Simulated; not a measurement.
## Match the barriers

Saddle point of CH3BF2O, closed shell (BHF₂ ([F][BH][F]) + CH₂O ([CH2][O]) → CH₃BF₂O ([CH3][O][B]([F])[F]); bonds formed: H2–C6; dative contacts that become bonds: B1–O5; bonds broken: B1–H2), PBE0-D4/def2-TZVP structure:

| atom | x (Å) | y (Å) | z (Å) |
| --- | --- | --- | --- |
| B1 | -0.0966 | -0.9574 | -0.0319 |
| H2 | 1.0213 | -0.4210 | -0.2065 |
| F3 | -0.6220 | -1.4808 | -1.1399 |
| F4 | -0.2113 | -1.5972 | 1.1323 |
| O5 | -1.0905 | 0.5487 | 0.2248 |
| C6 | 0.0187 | 1.0781 | 0.0521 |
| H7 | 0.3244 | 1.4625 | -0.9343 |
| H8 | 0.6560 | 1.3671 | 0.9033 |

Computed with an electronic-structure code (basis: def2-TZVPP, with def2-QZVPP for the basis limit); correlated methods freeze the cores. Extrapolation: Hartree–Fock as exp(−7.88 √X), correlation as X^−2.97. Four methods, as single points on the PBE0-D4 structures, gave these electronic barriers from the start structure: 0.911, 1.017, 1.134, 1.268 eV.

Question: The methods were, in alphabetical order, BHLYP-D4, BLYP-D4, HF, r2SCAN-D4. Which gave which? (A judgement: the text doesn't fix the answer.)

Answer: The calculation gives: r2SCAN-D4 0.911; BLYP-D4 1.017; BHLYP-D4 1.134; HF 1.268 eV. For comparison, CCSD(T) at an estimated basis limit (MP2 extrapolated from triple and quadruple zeta, plus CCSD(T) − MP2 in triple zeta) gives 1.147 eV.

T1 diagnostic: at most 0.016.

Labels in which every atom is bracketed show which atoms are joined, not bond orders.

For scale, one of the runs: CCSD(T)/def2-TZVPP, 197 basis functions (an equivalent command: `dft run in.yaml --threads 4`). Time: 64 s of wall clock on 4 CPU threads; the host was shared. Peak host memory: 2.6 GiB.
